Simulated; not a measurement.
Values are calculated unless marked as measured or tabulated.
All-electron atom: the berkelium ion Bk2+ in [Xe] 4f14 5d10 5f9 6p6 7s2 (not the ground configuration).

Level of theory: Dirac Kohn-Sham, LDA (Slater exchange, Perdew-Wang correlation), spin-unpolarised, spherical densities, finite nucleus; open shells are shared between the two j in proportion to 2j + 1; Fermi nuclear charge, rms radius 5.82 fm (estimated from 0.836 A^(1/3) + 0.57 fm) (a radial shooting solver on a logarithmic mesh with Libxc functionals).

Energy parts (eV):
| part | energy |
|---|---|
| total | -875622.14 |
| kinetic | 1103560.28 |
| electron-nucleus | -2287266.61 |
| Hartree | 322012.54 |
| exchange-correlation | -13928.35 |

Orbitals (lengths in bohr, moments of r in powers of bohr; r(90%) holds 90 % of the orbital's charge):
orbital     occ.  eigenvalue (eV)  r(90%)   <1/r>      <r>      <r^2>  small-component weight
1s1/2          2        -131631.2  0.0235   134.9  0.01261  0.0002252                1.44e-01
2s1/2          2        -25114.11  0.0827   34.55  0.05206   0.003285                3.43e-02
2p1/2          2        -24302.35  0.0712   34.59  0.04178   0.002231                3.46e-02
2p3/2          4        -19311.29  0.0858   24.23  0.05271   0.003389                2.86e-02
3s1/2          2        -6463.971   0.201   12.49   0.1359    0.02130                1.19e-02
3p1/2          2        -6084.925   0.193   12.42   0.1271    0.01899                1.19e-02
3p3/2          4        -4919.143   0.220   9.673   0.1467    0.02504                1.01e-02
3d3/2          4        -4314.808   0.196   9.581   0.1261    0.01865                9.99e-03
3d5/2          6        -4085.506   0.203   9.058   0.1318    0.02025                9.56e-03
4s1/2          2        -1714.004   0.421   5.365   0.2939    0.09767                4.40e-03
4p1/2          2        -1538.807   0.422   5.262   0.2910    0.09659                4.31e-03
4p3/2          4        -1226.568   0.475   4.315   0.3290     0.1230                3.62e-03
4d3/2          4        -947.0334   0.479   4.143   0.3235     0.1206                3.41e-03
4d5/2          6        -890.6921   0.494   3.958   0.3346     0.1287                3.25e-03
4f5/2          6        -522.0629   0.492   3.712   0.3190     0.1186                2.91e-03
4f7/2          8        -506.7316   0.499   3.643   0.3244     0.1224                2.84e-03
5s1/2          2        -408.4689   0.849   2.425   0.6017     0.4051                1.50e-03
5p1/2          2        -337.2579   0.884   2.315   0.6214     0.4339                1.40e-03
5p3/2          4        -258.2157   0.998   1.954   0.7021     0.5535                1.14e-03
5d3/2          4        -153.4411    1.12   1.735   0.7732     0.6790                9.36e-04
5d5/2          6        -141.6681    1.16   1.662   0.8010     0.7287                8.80e-04
5f5/2    3.85714         -28.9442    1.79   1.165    1.135      1.550                4.63e-04
5f7/2    5.14286         -27.3417    1.84   1.134    1.165      1.636                4.42e-04
6s1/2          0         -78.4546    1.85   1.027    1.309      1.912                3.75e-04
6p1/2          2         -56.8521    2.07  0.9208    1.444      2.337                3.07e-04
6p3/2          4         -43.3509    2.40  0.7731    1.673      3.139                2.29e-04
6d3/2          0         -19.2188    3.44  0.5490    2.314      6.108                1.16e-04
6d5/2          0         -18.1359    3.59  0.5235    2.416      6.657                1.06e-04
6f5/2          0          -5.1716    8.14  0.2225    5.475      34.08                2.00e-05
6f7/2          0          -5.1293    8.22  0.2207    5.531      34.77                2.01e-05
7s1/2          2         -18.8647    4.37  0.4117    3.085      10.57                7.10e-05
7p1/2          0         -13.9869    5.09  0.3523    3.582      14.28                5.33e-05
7p3/2          0         -11.9358    5.71  0.3111    4.038      18.12                4.39e-05

The highest occupied level is 7s1/2 at -18.865 eV. The configuration is held as typed, so some empty levels lie below it. The density falls to 0.001 e/bohr^3 at r = 4.49 bohr.

The calculation behind this needed 0.18 s (wall time) on one thread (processor not recorded).
